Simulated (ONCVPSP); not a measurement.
Cutoff test, silicon, ONCV

Si (Z = 14), optimised norm-conserving Vanderbilt (ONCV), made with ONCVPSP 4.0.1 (LDA (Perdew-Zunger), scalar-relativistic). Core [Ne], reference 3s2 3p2. Waves: 3s: rc 1.60 bohr, ncon 4, nbas 8, qcut 3.9 1/bohr, 2 projectors, debl 2.1 Ha; 3p: rc 1.55 bohr, ncon 5, nbas 9, qcut 5.9 1/bohr, 2 projectors, debl 3.9 Ha; d scattering state at 0.13 Ha: rc 1.50 bohr, ncon 4, nbas 7, qcut 6.4 1/bohr, 2 projectors, debl 2 Ha. Local part: polynomial inside 1.45 bohr (lpopt 5, dvloc0 -1 Ha). Core correction: polynomial model core, fcfact 0.65.

Question: For each optimised wave give the share of its norm inside rc, the residual kinetic energy above qcut (Ha) and the cutoffs (Ha) for errors of 10, 1, 0.1 and 0.01 mHa per electron.

Answer:

| wave | norm inside rc | residual KE | 10 mHa | 1 mHa | 0.1 mHa | 0.01 mHa |
| --- | --- | --- | --- | --- | --- | --- |
| 3s | 0.270 | 1.1e-03 | 5.0 | 7.8 | 26.9 | 58.0 |
| s projector 2 | 0.104 | 4.5e-03 | 6.7 | 26.0 | 85.4 | 98.9 |
| 3p | 0.129 | 6.9e-04 | 2.3 | 15.2 | 89.7 | 108.3 |
| p projector 2 | 0.120 | 8.2e-02 | 106.4 | 135.8 | 148.8 | 179.8 |
| d projector 1 | 0.030 | 6.4e-05 | 5.3 | 12.5 | 19.3 | 58.2 |
| d projector 2 | 0.277 | 5.5e-03 | 18.8 | 25.7 | 53.8 | 84.1 |

The occupied waves need 15 Ha and 90 Ha for 1 and 0.1 mHa. The cutoffs count occupied waves only; projector 2 of the p channel, the hardest unoccupied one, needs 136 Ha at the loose tolerance. Note: no bound ghost flagged; GHOST(+) flagged for s at 122.8 eV.

The ONCVPSP run behind this took 2.1 s (wall time) on one thread (processor not recorded).
